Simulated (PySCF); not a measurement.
# Telling isomers of C4H9FSi apart by NMR

Theory: GFN2-xTB geometry, σ from GIAO-PBE0/pcSseg-1, in PySCF (fast rotation and ring inversion assumed for equivalent nuclei, no solvent model, no relativistic terms, one conformer).

Referencing at the same level of theory: ¹H (σ = 31.72 ppm), ¹³C (σ = 186.93 ppm) vs TMS. Splittings of carbon signals by F and P are missing where no couplings were computed. Where no couplings were computed, multiplicities follow the n + 1 count of equivalent neighbours, and m marks all less simple cases (inequivalent or close neighbours, rings, F or P nearby). Shifts are as computed. Against solution values, carbons near 30 ppm lie about +3 ppm off and those near 130 ppm about +5 ppm. Of 1211 compounds with measured shifts, 218 miss one by over three times the rms of a fit or turn the order of signals round; such compounds aren't used in these exercises.

(1) Tabulate the signals of `C[C@@H]1[SiH2]C[C@H]1F`, `C/C([SiH3])=C\CF`, `C[Si@H]1C[C@@H](F)C1`, `C[C@@H]1C[SiH2][C@H]1F`, `C/C([SiH3])=C/CF` and their relative energies.

(2) What is the quickest way to tell C/C([SiH3])=C\CF from C[C@@H]1C[SiH2][C@H]1F?

(3) What is the quickest way to tell C[Si@H]1C[C@@H](F)C1 from C/C([SiH3])=C/CF?

(4) What is the quickest way to tell C/C([SiH3])=C\CF from C/C([SiH3])=C/CF?

## Answers

(1) 
```tsv
SMILES	carbon types	δC	δH	E rel. (kcal/mol)
C[C@@H]1[SiH2]C[C@H]1F	2×CH 1×CH2 1×CH3	97.8, 35.1, 19.3, 18.0	4.79 (m, 1H), 4.49 (m, 1H), 3.98 (m, 1H), 2.23 (m, 1H), 1.87 (m, 1H), 1.74 (m, 1H), 1.35 (d, 3H)	10.2
C/C([SiH3])=C\CF	1×C 1×CH 1×CH2 1×CH3	151.0, 136.4, 86.3, 20.5	6.47 (m, 1H), 5.64 (m, 2H), 4.14 (s, 3H), 1.81 (s, 3H)	21.3
C[Si@H]1C[C@@H](F)C1	1×CH 2×CH2 1×CH3	88.0, 26.5, -1.9	5.21 (m, 1H), 4.51 (m, 1H), 2.02 (m, 2H), 1.77 (m, 2H), 0.39 (d, 3H)	0.0
C[C@@H]1C[SiH2][C@H]1F	2×CH 1×CH2 1×CH3	98.0, 43.1, 25.9, 10.5	4.79 (m, 1H), 4.69 (m, 1H), 4.68 (m, 1H), 2.81 (m, 1H), 1.56 (m, 1H), 1.30 (d, 3H), 0.55 (m, 1H)	16.2
C/C([SiH3])=C/CF	1×C 1×CH 1×CH2 1×CH3	143.4, 134.6, 89.1, 31.2	6.12 (m, 1H), 5.45 (m, 2H), 4.17 (s, 3H), 2.08 (s, 3H)	20.1
```

Energies are electronic energies at PBE0/pcSseg-1 on these geometries, without zero-point or thermal terms, each for the one conformer computed, which needn't be the lowest.

(2) Both give the same number of carbon signals, but DEPT or the intensities differ. The first has a fully substituted alkene carbon (C) at 136.4 ppm, the second an sp3 CH in a ring at 43.1 ppm. Their most deshielded carbons lie at 151.0 and 98.0 ppm. In the proton spectra the most deshielded non-exchanging signals are 6.47 (m, 1H) and 4.79 (m, 1H).

(3) Count the carbon signals: 3 against 4. The first has an sp3 CH2 bonded to Si at 26.5 ppm, the second a fully substituted alkene carbon (C) at 134.6 ppm. Their most deshielded carbons lie at 88.0 and 143.4 ppm. In the proton spectra the most deshielded non-exchanging signals are 5.21 (m, 1H) and 6.12 (m, 1H).

(4) Both give the same number of carbon signals, with the same numbers of each carbon type, so the positions decide. The first has an allylic methyl carbon (CH3) at 20.5 ppm, the second an allylic methyl carbon (CH3) at 31.2 ppm. Their most deshielded carbons lie at 151.0 and 143.4 ppm.

Run times: 5 timed runs behind this (PBE0/pcSseg-1 NMR shielding; inputs of 15 atoms) took 16 to 36 s of wall time each (median 21 s), on one thread of Arm Neoverse V1 or Intel Xeon at 2.7 GHz. The hosts were shared with other jobs, which can slow a run.
